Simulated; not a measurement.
Isolated molecules relaxed with PBE0-D4/def2-TZVP; ΔE leaves out vibrations. CCSD(T)/CBS adds triple-zeta CCSD(T) − MP2 to the extrapolated MP2 energy (def2 sets, frozen cores). This one scheme is used for every species. DFT in def2-TZVPP. B3LYP here is the variant with VWN-RPA as its local correlation; programs differ in this. For Ga outer-core shells are correlated without core-valence functions, which leaves a few kJ/mol of doubt a bond. Scalar relativity is left out up to krypton. Each species was taken in one conformer, which may not be the lowest. Close contacts that the SMILES don't draw, and that count in the energies: Ga···N 2.12 Å in `N[CH](N)[GaH][Cl]`.

Consider the formal hydrolysis of a Ga–C bond: `N[CH](N)[GaH][Cl]` + H₂O → `[OH][GaH][Cl]` + `NCN`.

CCSD(T)/CBS gives -72.6 kJ/mol.

Q: Another level gave -78.9 kJ/mol. Which?
A. r2SCAN-D4/def2-TZVPP
B. revPBE/def2-TZVPP
C. B3LYP/def2-TZVPP
D. PBE-D4/def2-TZVPP

A: A. r2SCAN-D4 -78.9, B3LYP -93.1, PBE-D4 -72.5, revPBE -85.8 kJ/mol.

Largest T1 diagnostic among the species: 0.013.

In def2-TZVPP, CCSD(T) changes the Hartree–Fock value by +33.0 kJ/mol (the triples alone add +3.8 kJ/mol) and MP2 changes it by +34.0 kJ/mol. At CCSD(T), def2-SVP lies −13.8 kJ/mol from the extrapolated value and def2-TZVPP −4.6 kJ/mol. Leaving LDA and LC-ωPBE aside and taking each functional with its dispersion term where it has one, the values, not all of them listed here, spread over 16.8 kJ/mol, from B2PLYP to revPBE-D4. LDA lies +17.9 kJ/mol from PBE without D4.

CCSD(T)/CBS has its own doubt, a few kJ/mol and more with outer-core shells, so smaller differences from it don't rank the levels.

Wall-clock times of runs on species here (3 to 11 atoms): revPBE-D4/def2-TZVPP single point (4 runs), 0.2 to 2.9 s each; PBE0-D4/def2-TZVPP single point (4 runs), 0.2 to 4.6 s each; r2SCAN-D4/def2-TZVPP single point (4 runs), 0.45 to 7 s each; PBE0-D4/def2-TZVP vibrational analysis (4 runs), 0.8 s to 3.6 min each. They ran on 2 to 4 threads of Arm Neoverse V1 (where recorded). Some hosts were shared with other jobs. The program was a development build.
